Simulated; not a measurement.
`CB(C)[SiH3]` + `CC=N` → `C/C=N\[SiH3]` + `CBC` at 600 K and 1 bar (cleavage of the Si–B bond).

Isolated molecules relaxed with PBE0-D4/def2-TZVP; ΔE leaves out vibrations. CBS: MP2 limit from def2 TZ/QZ plus the TZ coupled-cluster correction, frozen cores. Each species was taken in one conformer, which may not be the lowest.

```
       species  CCSD(T)/CBS energy (Eh)  H − E (kJ/mol)  S (J/(mol·K))
 `CB(C)[SiH3]`               -395.38582           332.9          460.6
        `CC=N`               -133.79309           216.6          315.6
`C/C=N\[SiH3]`               -424.08411           275.4          403.9
         `CBC`               -105.11307           269.5          357.3
```

H − E and S are ideal-gas, rigid-rotor, harmonic terms from PBE0-D4/def2-TZVP, for one conformer and one mirror image of each species. 1 Eh = 2625.50 kJ/mol, R = 8.31446 J/(mol·K).

**Question.** By hand: ΔE, ΔH, ΔS and ΔG.

**Answer.** ΔE = (-424.08411) + (-105.11307) − (-395.38582) − (-133.79309) = -0.01827 Eh = -48.0 kJ/mol. Δ(H − E) = 275.4 + 269.5 − 332.9 − 216.6 = -4.6, so ΔH = -52.6 kJ/mol. ΔS = 403.9 + 357.3 − 460.6 − 315.6 = -15.0 J/(mol·K). ΔG = -52.6 − 600 × (-15.0)/1000 = -43.6 kJ/mol.

**Question.** By hand: the equilibrium constant, and the temperature at which ΔG would vanish if ΔH and ΔS stayed fixed.

**Answer.** log₁₀ K = −ΔG/(RT ln 10) = 3.8. ΔG = 0 at ΔH/ΔS = 3507 K, far beyond where these terms or the molecules hold.

ΔH outweighs TΔS. A doubt of 5 kJ/mol in ΔE shifts log₁₀ K by 0.4 here. Other conformers and mirror images would add mixing entropy, several J/(mol·K) or more a flexible species. Modes under 60 cm⁻¹, often nearly free rotors, make the harmonic entropy too high. These are equilibria of isolated gas molecules and say nothing of rates. Largest T1 diagnostic: 0.013 (customary marks: 0.02 for closed shells, 0.045 for open ones).

Wall times of runs on species here (8 to 13 atoms): PBE0-D4/def2-TZVP relaxation (4 runs), 25 to 97 s each; PBE0-D4/def2-TZVP vibrational analysis (4 runs), 29 s to 2.7 min each. They ran on 2 to 4 threads of Arm Neoverse V2 or Intel Xeon at 2.8 GHz (where recorded). Some hosts were shared, and the program was a development build.
